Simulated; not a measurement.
CH3ClSi, SMILES `C[Si]Cl` (charge 0, multiplicity 3).

Z-matrix (Å, degrees):
```
C
H 1 1.0900
H 1 1.0907 2 109.37
H 1 1.0907 2 109.37 3 120.73
Si 1 1.9033 2 108.47 4 119.62
Cl 5 2.0776 1 115.43 2 -179.88
```
Charge 0, spin multiplicity 3 (an excited state: this silylene has a singlet ground state).

**Question.** Give the CASSCF energy and the corrected energy for frozen-core fic-MRCISD+Q@CASSCF(2e,2o)/cc-pVTZ // B3LYP-D3(BJ)/def2-TZVP.

**Answer.** 
For a triplet, two electrons in two orbitals give a single configuration (natural occupations 1.00, 1.00), so CASSCF equals ROHF here. The CASSCF energy is -788.0720 Ha and the corrected energy is -788.5585 Ha. The weight of the reference is 0.872.
